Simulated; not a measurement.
Reactions of `[F][In]([F])[Br]`.

Calculated with an electronic-structure code (gas phase, PBE0-D4/def2-TZVP geometries, no zero-point term in ΔE). CCSD(T)/CBS is the MP2 limit (def2-TZVPP, def2-QZVPP) plus CCSD(T) − MP2 in def2-TZVPP, frozen cores. This one scheme is used for every species. Functionals use def2-TZVPP. B3LYP here is the variant with VWN-RPA as its local correlation; programs differ in this. Elements past krypton have def2 core potentials. For Br, In outer-core shells are correlated without core-valence functions, which leaves a few kJ/mol of doubt a bond. Scalar relativity is left out up to krypton. One conformer a species, not always the lowest.

```csv
reaction,CCSD(T)/CBS(def2) (eV)
`[F][In]([F])[Br]` + `OC[SiH2]Br` → `[F][In]([Br])[Br]` + `OC[SiH2]F`,-1.21
`[F][In]([F])[Br]` + `N#C[Si](F)(F)F` → `N#[C][In]([F])[F]` + `F[Si](F)(F)Br`,0.41
`[F][In]([F])[Br]` + `C=CB(F)F` → `C=[CH][In]([F])[F]` + `FB(F)Br`,0.82
`[F][In]([F])[Br]` + `COBO` → `[OH][In]([F])[Br]` + `COBF`,?
`[F][In]([F])[Br]` + `NC[O][ZnH]` → `[NH2][In]([F])[Br]` + `FC[O][ZnH]`,0.09
`[F][In]([F])[Br]` + NH₃ → `[NH2][In]([F])[F]` + HBr,1.15
`[F][In]([F])[Br]` + `COC(C)Cl` → `C[O][In]([F])[F]` + `CC(Cl)Br`,1.31
`[F][In]([F])[Br]` + `C=N[SiH2]N` → `[NH2][In]([F])[F]` + `C=N[SiH2]Br`,?
```

Question: Fill in the missing values. (An estimate is asked.)

Answer: the program gave: `[F][In]([F])[Br]` + `COBO` → `[OH][In]([F])[Br]` + `COBF`: +0.06 eV; `[F][In]([F])[Br]` + `C=N[SiH2]N` → `[NH2][In]([F])[F]` + `C=N[SiH2]Br`: +0.72 eV.

Largest T1 diagnostic: 0.017, for `C[O][In]([F])[F]`.

Wall-clock times of runs on species here (2 to 12 atoms): PBE0-D4/def2-TZVPP single point (24 runs), 0.46 to 4.7 s each; MP2/def2-QZVPP single point (20 runs), 6.5 to 41 s each; PBE0-D4/def2-TZVP relaxation (24 runs), 2.4 s to 1.8 min each; PBE0-D4/def2-TZVP vibrational analysis (22 runs), 3.5 s to 2.9 min each. They ran on 2 to 4 threads of various AMD EPYC, Arm Neoverse and Intel Xeon processors (where recorded). Some hosts were shared, and the program was a development build.
